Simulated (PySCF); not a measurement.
F2Ge, charge -1, doublet, at a GFN2-xTB geometry (a state made from the parent by changing its charge; the spin is typed, not shown lowest) (in this run its highest filled SCF level lies above zero, so its values depend strongly on the basis, on diffuse functions most of all); BHANDHLYP/cc-pVDZ (PySCF).

Starting point, a job that works:

Input for PySCF:
```python
from pyscf import gto, scf, dft

mol = gto.Mole()
mol.atom = '''
    Ge    0.043211   -0.029293    0.400742
    F     0.815263    1.593295   -0.695966
    F    -0.968903   -1.489144   -0.728895
'''
mol.basis = 'cc-pvdz'
mol.charge = -1
mol.spin = 1
mol.verbose = 4
mol.build()

mf = dft.UKS(mol)
mf.xc = 'bhandhlyp'
mf.kernel()
```

It converges to -2276.61661 Eh.

Edit:
```diff
 mf = dft.UKS(mol)
-mf.xc = 'bhandhlyp'
+mf.xc = '0.5*HF + B88, LYP'
 mf.kernel()
```

Q: Predict the outcome of the edited job.

A: The exchange weights add up to more than one. The run ends without an error, but with the wrong result: -2325.95266 Eh against -2276.61661 Eh for the correct input (-49.34 Eh). Signs: functional in use 0.5*HF + B88, LYP in place of bhandhlyp; <S^2> 0.76 in place of 0.75.

Edit:
```diff
 mf = dft.UKS(mol)
-mf.xc = 'bhandhlyp'
+mf = mf.define_xc_('0.5*HF + 0.5*B88, LYP', xctype='GGA')
 mf.kernel()
```

Q: What does the program do after this edit?

A: The hybrid was given through define_xc_ with an HF term. The run ends without an error, but the exact-exchange term is dropped: -2228.13100 Eh against -2276.61661 Eh for the correct input.
